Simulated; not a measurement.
The same group exchange along the group O, S, Se.

Computed with an electronic-structure code on PBE0-D4/def2-TZVP structures; ΔE is electronic, products minus reactants. CCSD(T)/CBS adds triple-zeta CCSD(T) − MP2 to the extrapolated MP2 energy (def2 sets, frozen cores). This one scheme is used for every species. For Se outer-core shells are correlated without core-valence functions, which leaves a few kJ/mol of doubt a bond. Scalar relativity is left out up to krypton. Each species was taken in one conformer, which may not be the lowest.

```json
{"reaction": "`BOC=C` + `C[SiH3]` → `C=CO[SiH2]C` + BH₃", "MP2/CBS(def2) (kcal/mol)": "11.9"}
{"reaction": "`BSC=C` + `C[SiH3]` → `C=CS[SiH2]C` + BH₃", "MP2/CBS(def2) (kcal/mol)": "12.0"}
{"reaction": "`B[Se]C=C` + `C[SiH3]` → `C=C[Se][SiH2]C` + BH₃", "MP2/CBS(def2) (kcal/mol)": "9.3"}
```

Q: Give the CCSD(T)/CBS values in the same order. (An estimate is asked.)

A: Computed: 13.0, 13.0, 10.4 kcal/mol.

Largest T1 diagnostic: 0.014, for `BSC=C`.

Wall times of runs on species here: PBE0-D4/def2-TZVP vibrational analysis (6 runs), 3.5 s to 3.3 min each. They ran on 2 to 4 threads of AMD EPYC 7B13 or Arm Neoverse V2 (where recorded). Some shared hosts; development build.
